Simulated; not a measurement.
Values are calculated unless marked as measured or tabulated.
As V, 29 electrons, occupied as [Ar] 3d10 4s0.5 4d0.5 (fractional occupations, a model configuration). Code: a radial shooting solver on a logarithmic mesh with Libxc functionals. Model: Dirac Kohn-Sham, revPBE, spin-unpolarised, spherical densities, finite nucleus; open shells fill j = l - 1/2 first; Fermi nuclear charge, rms radius 4.0968 fm.

X-ray form factor f0, the Fourier transform of the density (f0(0) = 29):

| sin(theta)/lambda (1/angstrom) | f0 (electrons) |
|---|---|
| 0.05 | 28.737 |
| 0.1 | 28.010 |
| 0.15 | 26.952 |
| 0.2 | 25.691 |
| 0.25 | 24.309 |
| 0.3 | 22.858 |
| 0.4 | 19.891 |
| 0.5 | 17.055 |
| 0.6 | 14.535 |
| 0.8 | 10.728 |
| 1 | 8.407 |
| 1.25 | 6.827 |
| 1.5 | 5.923 |
| 2 | 4.608 |

Run time: the run behind this needed 0.12 s on one thread (processor not recorded).
